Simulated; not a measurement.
Reactions of FGe2H5O, SMILES `[OH][GeH]([F])[GeH3]`.

Computed with an electronic-structure code on PBE0-D4/def2-TZVP structures; ΔE is electronic, products minus reactants. CCSD(T)/CBS is the MP2 limit (def2-TZVPP, def2-QZVPP) plus CCSD(T) − MP2 in def2-TZVPP, frozen cores. This one scheme is used for every species. DFT in def2-TZVPP. def2 core potentials past Kr. For Ge, In, Te outer-core shells are correlated without core-valence functions, which leaves a few kJ/mol of doubt a bond. Scalar relativity is left out up to krypton. Each species was taken in one conformer, which may not be the lowest.

```
                                                                                                 reaction  HF/CBS(def2) (kJ/mol)  PBE-D4 (kJ/mol)
                       `[OH][GeH]([F])[GeH3]` + `CCBS[SiH3]` → `[OH][GeH]([F])[S][SiH3]` + `CC[BH][GeH3]`                     65               71
                                       `[OH][GeH]([F])[GeH3]` + `BCBCl` → `[F][GeH]([Cl])[GeH3]` + `BCBO`                    -86              -84
                          `[OH][GeH]([F])[GeH3]` + acetic acid → `O=[C](O)[GeH3]` + `[CH3][GeH]([OH])[F]`                     41               37
                      `[OH][GeH]([F])[GeH3]` + dimethyl telluride → `C[Te][GeH3]` + `[CH3][GeH]([OH])[F]`                    -83              -67
                          `[OH][GeH]([F])[GeH3]` + `[F][InH][F]` → `[F][InH][GeH3]` + `[OH][GeH]([F])[F]`                    -58              -40
          `[OH][GeH]([F])[GeH3]` + `[CH3][AlH][S][SiH3]` → `[CH3][AlH][S][GeH3]` + `[OH][GeH]([F])[SiH3]`                     24               25
    `[OH][GeH]([F])[GeH3]` + `CN([SiH2]Cl)[SiH](O)F` → `[OH][GeH]([F])[SiH2]Cl` + `C[N]([GeH3])[SiH](O)F`                     79               73
`[OH][GeH]([F])[GeH3]` + `O[Si@@H](Cl)N[Si@@H](O)Cl` → `[OH][Ge]([F])([Cl])[GeH3]` + `O[SiH2]N[SiH](O)Cl`                     26               27
                                           `[OH][GeH]([F])[GeH3]` + `BS` → `B[S][GeH3]` + `[OH][GeH2][F]`                    -21               -4
                            `[OH][GeH]([F])[GeH3]` + `OCS[SiH3]` → `OC[S][GeH3]` + `[OH][GeH]([F])[SiH3]`                     24               25
```

(1) Give the CCSD(T)/CBS values in the same order. (An estimate is asked.)

Largest T1 diagnostic: 0.017, for `[F][InH][F]`.

Answers

(1) The calculation gave: 64, -80, 29, -75, -45, 27, 77, 29, -11, 26 kJ/mol.

Wall times of runs on species here (4 to 14 atoms): PBE-D4/def2-TZVPP single point (29 runs), 0.66 to 11 s each on 2 to 4 threads, plus one NVIDIA H100 GPU for 4 of the runs; CCSD(T)/def2-QZVPP single point (3 runs), 3.1 to 12 s each on 2 threads, plus one NVIDIA H100 GPU for 2 of the runs; PBE0-D4/def2-TZVP relaxation (29 runs), 4.1 s to 2.4 min each on 2 to 4 threads, plus one NVIDIA H100 GPU for 5 of the runs; PBE0-D4/def2-TZVP vibrational analysis (20 runs), 8 s to 3.5 min each on 2 to 4 threads, plus one NVIDIA H100 GPU for one of the runs. They ran on various AMD EPYC, Arm Neoverse and Intel Xeon processors (where recorded). Some hosts and some GPUs were shared, so the times are rough. The program was a development build.
